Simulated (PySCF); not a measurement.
# J couplings in `[H][Pt-](<-[C-]#[O+])(<-[C-]#[O+])<-[C-]#[O+]`, [C$_{3}$HO$_{3}$Pt]-

Geometry:
| atom | x (Å) | y (Å) | z (Å) |
| --- | --- | --- | --- |
| Pt1 | 0.031 | -0.013 | 0.078 |
| H2 | 0.085 | -0.021 | 1.755 |
| C3 | 1.919 | 0.006 | -0.310 |
| O4 | 3.069 | 0.017 | -0.446 |
| C5 | -0.950 | 1.615 | -0.236 |
| O6 | -1.554 | 2.598 | -0.338 |
| C7 | -0.934 | -1.649 | -0.241 |
| O8 | -1.527 | -2.638 | -0.347 |

Total charge -1.

[PySCF 2.14 with density-fitted X2C routines: indirect couplings; PBE0/pcJ-1 (dyall-v2z on Pt), isolated molecule, finite nuclei, structure from PBE0-D3(BJ)/def2-SVP]

Non-relativistic values:
```json
{"coupling": "1J(195Pt,1H)", "atoms": "Pt1 – H2", "J (Hz)": "484.6"}
{"coupling": "1J(195Pt,13C)", "atoms": "Pt1 – C3/C5/C7", "J (Hz)": "849.1"}
{"coupling": "2J(195Pt,17O)", "atoms": "Pt1 – O4/O6/O8", "J (Hz)": "-90.8"}
```

Task: What do two-component X2C with spin–orbit coupling give?

Result: 
```json
{"coupling": "1J(195Pt,1H)", "atoms": "Pt1 – H2", "with spin–orbit (Hz)": "1614.7"}
{"coupling": "1J(195Pt,13C)", "atoms": "Pt1 – C3/C5/C7", "with spin–orbit (Hz)": "1798.3"}
{"coupling": "2J(195Pt,17O)", "atoms": "Pt1 – O4/O6/O8", "with spin–orbit (Hz)": "-103.9"}
```

The largest listed coupling, 1J(195Pt,13C), ends at 2.12 times its non-relativistic value. Equivalent partners are averaged, as under fast rotation.

Of two timed runs behind this (inputs of 8 atoms), the shorter took 5.5 min of wall time and the longer 7.1 min, on one thread of Intel Xeon Platinum 8488C. The hosts were shared, so the times are rough.
